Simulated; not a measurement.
Na(C5H4Me) (C₆H₇Na). Charge 0, multiplicity 1. Geometry PBE-D4/def2-SVP, basis def2-TZVP.

```
run  HOMO (eV)  LUMO (eV)
  A      -4.94      -1.29
  B      -4.21      -1.80
  C      -5.72      -1.00
  D      -4.01      -1.86
  E      -4.11      -1.20
```

Task: The runs used BHLYP, LDA (SPW92), PBE, PBE0, r2SCAN. Estimate which is which.

Result: A PBE0 (25 % exact exchange); B LDA (SPW92) (0 % exact exchange); C BHLYP (50 % exact exchange); D PBE (0 % exact exchange); E r2SCAN (0 % exact exchange). Exact exchange lowers occupied and raises empty levels; among semilocal functionals meta-GGAs tend to open the gap a little, and such runs are hard to tell apart. The gap grows from 2.16 eV (PBE) to 4.71 eV (BHLYP).

Time and hardware: 5 timed runs behind this (inputs of 14 atoms) needed 3 to 12 s of wall time each (median 7.5 s), on 4 threads of Arm Neoverse N1. The hosts were shared, so the times are rough. The program was a development build.
